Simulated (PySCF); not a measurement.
B(F)2(OH)(NH3) (BF2H4NO), SMILES N.OB(F)F (of its parts, which are bonded in the computed structure), neutral, multiplicity 1.

Coordinates come from a B3LYP-D3(BJ)/def2-SVP optimisation. Other conformers were not sampled.

All values below come from PySCF with M06-2X/def2-TZVP.

Gas-phase values at a fixed geometry.

Computed frontier levels, gap, dipole moment and polarisability:
The highest occupied level comes out as -10.30 eV. The lowest empty level is 0.60 eV and the orbital gap is 10.90 eV. The dipole moment is 4.49 D and the quadrupole, principal values (traceless, Buckingham form, about the centre of nuclear charge) is -7.66, -7.39, 15.05 D·Å. The mean static polarisability is 28.5 bohr³ (4.22 Å³) and the polarisability, principal values is 27.1, 27.8, 30.6 bohr³.
